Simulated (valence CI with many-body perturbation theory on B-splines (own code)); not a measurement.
Values are calculated unless marked as measured or tabulated.
## Fr XXXIX: what the settings do

Level of theory: configuration interaction combined with many-body perturbation theory (CI+MBPT): three valence electrons over a frozen Dirac-Fock core [Kr] 4d10, a basis of 5 s, 5 p, 5 d, 5 f, 2 g functions for each j, with the one-electron correlation potential Σ1, the two-electron term Σ2, the three-electron term Σ3, Breit, model QED; selected CI, second order for the rest (own B-spline code, finite nucleus).

No measured spectrum was set against this ion. As an estimate, large intervals hold to a few tenths of a per cent, small ones and those within an open d or f shell to about a per cent. Only levels of the ground parity were solved; by the run's estimate the other parity begins above the list, which can be wrong where configurations are misplaced.

The reference run has the lowest level (4f5/2^3) J=9/2 and an ionisation energy of 1654.60 eV. Its largest variational space holds 2298 state functions.

Levels are named by their leading jj configuration (3d3/2^4 stands for four electrons in 3d with j = 3/2), which in mixed levels can hold well under half, so a name can repeat and another be missing. Letters in brackets count levels of one name in rising energy.

Changed runs:
A. lowest core n in screening and Σ2 2 → 2
B. cutoff of virtual states (hartree) 15138 → 5580
C. scale of Σ1 1 → 0; scale of Σ2 1 → 0; three-electron term on → off
D. correlating orbitals by l 2 2 3 3 2 → 2 2 1 1 0; natural orbitals for correlation on → off (bad on purpose)

Excitation energies of the reference run in cm⁻¹, and shifts in cm⁻¹:

| Level | Reference | A | B | C | D |
| --- | --- | --- | --- | --- | --- |
| (4f5/2^3) J=3/2 | 51573 | 0 | 0 | +3257 | +925 |
| (4f5/2^2 4f7/2) J=11/2 [a] | 70075 | 0 | -0.2 | -2306 | -188 |
| (4f5/2^3) J=5/2 | 81716 | 0 | 0 | +3655 | +1361 |
| (4f5/2^2 4f7/2) J=9/2 [a] | 99796 | 0 | -0.2 | -672 | +423 |
| (4f5/2^2 4f7/2) J=13/2 | 110026 | 0 | -0.3 | -1946 | -94 |
| (4f5/2^2 4f7/2) J=5/2 [a] | 117075 | 0 | -0.2 | +1128 | +669 |
| (4f5/2^2 4f7/2) J=3/2 [a] | 119071 | 0 | -0.2 | -65 | +718 |
| (4f5/2^2 4f7/2) J=7/2 [a] | 119947 | 0 | -0.2 | +293 | +687 |
| (4f5/2^2 4f7/2) J=15/2 | 135929 | 0 | -0.3 | -742 | -17 |
| (4f5/2^2 4f7/2) J=7/2 [b] | 140073 | 0 | -0.2 | +1717 | +913 |
| (4f5/2^2 4f7/2) J=1/2 | 159562 | 0 | -0.2 | +2305 | +1329 |
| (4f5/2^2 4f7/2) J=11/2 [b] | 159734 | 0 | -0.3 | +1307 | +704 |
| Ionisation energy (eV) | 1654.60 | 0 | -0.00012 | -10.95 | -0.10 |

No effect on these energies: A.

Time and hardware: 5 timed runs behind this needed 59 to 73 s of wall time each (median 72 s), on one thread of Arm Neoverse N1. The hosts were shared, so the times are rough.
